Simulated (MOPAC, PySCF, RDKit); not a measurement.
Isomers of C2S3. Gas-phase values, no solvent. Strings in code marks are SMILES.

Quantity: electronic energy of isomers of C2S3 relative to `S=c1sc1=S`, in eV. Semi-empirical values (MOPAC) are differences of heats of formation. Force-field values (RDKit) are differences of steric energies, which aren't made for comparing isomers with other bonds.

Level 1: SVWN5/6-31G* // B3LYP-D3(BJ)/def2-TZVP (PySCF)
Level 2: PM3 // B3LYP-D3(BJ)/def2-TZVP (MOPAC)
Level 3: PM7 // B3LYP-D3(BJ)/def2-TZVP (MOPAC)
Level 4: UFF, relaxed from the DFT geometry (RDKit)

```
species      level 1  level 2  level 3  level 4
-----------  -------  -------  -------  -------
`S1c2ssc21`     2.60     2.74     2.74    13.65
```
